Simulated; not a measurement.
`BB1CN1` + `OC(O)(F)Cl` → `OB1CN1` + `BC(O)(F)Cl`  (formal exchange of groups at a B–B bond)

Gas-phase electronic energies from the program, PBE0-D4/def2-TZVP geometries. CCSD(T)/CBS is the MP2 limit (def2-TZVPP, def2-QZVPP) plus CCSD(T) − MP2 in def2-TZVPP, frozen cores. Functionals use def2-TZVPP. One conformer a species, not always the lowest. Close contacts that the SMILES don't draw, and that count in the energies: O···B 1.81 Å in `BC(O)(F)Cl`.

Is it downhill or uphill in electronic energy at CCSD(T)/CBS, and by how much? (Best estimate.)

The program gave: Downhill: ΔE = -112.9 kJ/mol.

What do these levels give: B97M-V, PBE, PBE0, r2SCANh, RPA@PBE/def2-TZVPP, SCS-MP2/def2-QZVPP? (Best estimate.)

Computed: B97M-V -100.1, PBE -110.3, PBE0 -105.5, r2SCANh -106.3, RPA@PBE/def2-TZVPP -114.7, SCS-MP2/def2-QZVPP -117.6 kJ/mol.

Largest T1 diagnostic among the species: 0.015.

At CCSD(T), def2-SVP lies +4.5 kJ/mol from the extrapolated value and def2-TZVPP +0.2 kJ/mol. From BLYP to BHLYP (50 % exact exchange), in def2-TZVPP and without D4, ΔE moves by +8.6 kJ/mol. Leaving LDA and LC-ωPBE aside and taking each functional with its dispersion term where it has one, the values, not all of them listed here, spread over 14.0 kJ/mol, from ωB97M-V to B97M-V. LDA lies −5.3 kJ/mol from PBE without D4.

Wall times of runs on species here (7 to 9 atoms): LC-wPBE/def2-TZVPP single point (4 runs), 2.1 to 3.3 s each; B97M-V/def2-TZVPP single point (4 runs), 7.5 to 11 s each; MP2/def2-QZVPP single point (4 runs), 13 to 33 s each; PBE0-D4/def2-TZVP vibrational analysis (4 runs), 75 s to 2.6 min each. They ran on 2 threads of Arm Neoverse V1. The hosts were shared, and the program was a development build.
